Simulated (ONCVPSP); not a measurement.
## Mn: ONCV pseudisation with PBEsol, fully relativistic reference atom.

| Quantity | Value |
| --- | --- |
| Element | manganese (Mn) |
| Generator | ONCVPSP 4.0.1 |
| Type | optimised norm-conserving Vanderbilt (ONCV) |
| Functional | PBEsol |
| Relativity | fully relativistic |
| Frozen core | [Ne] |
| Valence charge | 15 |
| Reference configuration | 3s2 3p6 3d5 4s2 |
| Partial waves | 3s+4s: rc 1.55 bohr, ncon 4, nbas 7, qcut 8.2 1/bohr, 2 projectors; 3p: rc 0.40 bohr, ncon 5, nbas 8, qcut 16.8 1/bohr, 2 projectors, debl 1.7 Ha; 3d: rc 1.25 bohr, ncon 4, nbas 8, qcut 12.9 1/bohr, 1 projector |
| Local potential | polynomial inside 0.35 bohr (lpopt 2, dvloc0 1 Ha) |
| Core correction | Teter function, fcfact 3.25, rcfact 1.5 |

Open shells are filled in proportion to 2j + 1.

Does the generator finish with these settings?

No. ONCVPSP 4.0.1 stopped with "ERROR pspot: first pseudo wave function has node, program will stop": the optimised pseudo-wave of the first projector has a node, so the radial equation cannot be inverted for a potential. It happened in the p channel.

The ONCVPSP run behind this lasted 1 s of wall time on one thread (processor not recorded).
